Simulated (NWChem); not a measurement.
System: AlNH6O2; SMILES of its parts N.[OH][AlH][OH]

```xyz
10

Al     0.3166     0.0298    -0.4511
H      0.4917     0.1916    -2.0349
O      0.6306     1.4236     0.5392
H      1.4538     1.9118     0.5367
O      0.5593    -1.5514     0.2295
H      1.3709    -2.0529     0.1528
N     -1.6544     0.0262    -0.0125
H     -1.8303    -0.8573     0.4697
H     -2.3093     0.1205    -0.7873
H     -1.7968     0.7974     0.6423
```
Atoms are numbered in this order, from 1.

Level: PBE0/def2-SVP (NWChem), optimised geometry, unscaled harmonic frequencies. 

**Question.** List the harmonic frequencies with IR intensities, and the thermochemistry.

**Answer.** 
| frequency (cm⁻¹) | IR intensity (km/mol) |
|---|---|
| 69 | 11.5 |
| 156 | 6.8 |
| 178 | 46.9 |
| 198 | 46.8 |
| 219 | 122.8 |
| 280 | 81.6 |
| 462 | 1.8 |
| 513 | 80.7 |
| 566 | 260.4 |
| 621 | 1.9 |
| 646 | 150.4 |
| 677 | 97.4 |
| 727 | 63.4 |
| 760 | 159.0 |
| 878 | 244.7 |
| 1171 | 254.5 |
| 1605 | 24.8 |
| 1623 | 23.9 |
| 1882 | 267.5 |
| 3490 | 19.0 |
| 3620 | 78.9 |
| 3645 | 61.4 |
| 3995 | 56.7 |
| 3996 | 67.2 |

```
Property                                                                           Result
-----------------------------------------------------------------------  ----------------
zero-point energy                                                           45.7 kcal/mol
thermal correction to the enthalpy at 298.15 K (with zero-point energy)     51.1 kcal/mol
heat capacity Cv                                                         25.9 cal/(mol K)
entropy at 298.15 K and 1 atm (symmetry number 1)                        83.0 cal/(mol K)
dipole moment                                                                      2.74 D
```

Rigid rotor and harmonic oscillator; modes under 100 cm⁻¹ make the entropy uncertain.
